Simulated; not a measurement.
Reactions of CH₆ClSbSi, SMILES `ClC[SiH2][SbH2]`.

Program: an electronic-structure code. Geometries: PBE0-D4/def2-TZVP. ΔE: electronic, gas phase. CCSD(T)/CBS adds triple-zeta CCSD(T) − MP2 to the extrapolated MP2 energy (def2 sets, frozen cores). This one scheme is used for every species. Elements past krypton have def2 core potentials. For Sb outer-core shells are correlated without core-valence functions, which leaves a few kJ/mol of doubt a bond. Each species was taken in one conformer, which may not be the lowest.

```json
{"reaction": "`ClC[SiH2][SbH2]` + `CCF` → `FCCCCl` + `[SiH3][SbH2]`", "HF/CBS(def2) (kJ/mol)": "15", "CCSD(T)/CBS(def2) (kJ/mol)": "24"}
{"reaction": "`ClC[SiH2][SbH2]` + `OCS` → `OC[SiH2]CCl` + `[SH][SbH2]`", "HF/CBS(def2) (kJ/mol)": "-47", "CCSD(T)/CBS(def2) (kJ/mol)": "-40"}
{"reaction": "`ClC[SiH2][SbH2]` + PH₃ → `P[SiH2]CCl` + stibine", "HF/CBS(def2) (kJ/mol)": "11", "CCSD(T)/CBS(def2) (kJ/mol)": "16"}
{"reaction": "`ClC[SiH2][SbH2]` + `NC(=O)[SiH2]Cl` → `Cl[SiH2][SbH2]` + `NC(=O)[SiH2]CCl`", "HF/CBS(def2) (kJ/mol)": "3", "CCSD(T)/CBS(def2) (kJ/mol)": "10"}
{"reaction": "`ClC[SiH2][SbH2]` + `SC[SiH2]S` → `SC[SiH2][SbH2]` + `S[SiH2]CCl`", "HF/CBS(def2) (kJ/mol)": "-6", "CCSD(T)/CBS(def2) (kJ/mol)": "0"}
{"reaction": "`ClC[SiH2][SbH2]` + `CS[SiH2]O` → `O[SiH2][SiH2]CCl` + `C[S][SbH2]`", "HF/CBS(def2) (kJ/mol)": "69", "CCSD(T)/CBS(def2) (kJ/mol)": "75"}
{"reaction": "`ClC[SiH2][SbH2]` + propene → `C/C=C/CCl` + `[SiH3][SbH2]`", "HF/CBS(def2) (kJ/mol)": "7", "CCSD(T)/CBS(def2) (kJ/mol)": "17"}
{"reaction": "`ClC[SiH2][SbH2]` + `CC(F)(F)Cl` → `Cl[SiH2][SbH2]` + `CC(F)(F)CCl`", "HF/CBS(def2) (kJ/mol)": "-148", "CCSD(T)/CBS(def2) (kJ/mol)": "-133"}
{"reaction": "`ClC[SiH2][SbH2]` + `CSS` → `S[SiH2]CCl` + `C[S][SbH2]`", "HF/CBS(def2) (kJ/mol)": "-108", "CCSD(T)/CBS(def2) (kJ/mol)": "-94"}
{"reaction": "`ClC[SiH2][SbH2]` + `O[SiH2]S` → `[SH][SbH2]` + `O[SiH2][SiH2]CCl`", "HF/CBS(def2) (kJ/mol)": "65", "CCSD(T)/CBS(def2) (kJ/mol)": "73"}
```

Largest T1 diagnostic: 0.015, for `NC(=O)[SiH2]Cl`.

Wall-clock times of runs on species here (4 to 12 atoms): PBE0-D4/def2-TZVP relaxation (25 runs), 1.9 to 77 s each on 2 to 4 threads, plus one NVIDIA H100 GPU for one of the runs; PBE0-D4/def2-TZVP vibrational analysis (19 runs), 3.5 s to 3.4 min each on 2 to 4 threads. They ran on various AMD EPYC, Arm Neoverse and Intel Xeon processors (where recorded). Some hosts and some GPUs were shared with other jobs. The program was a development build.
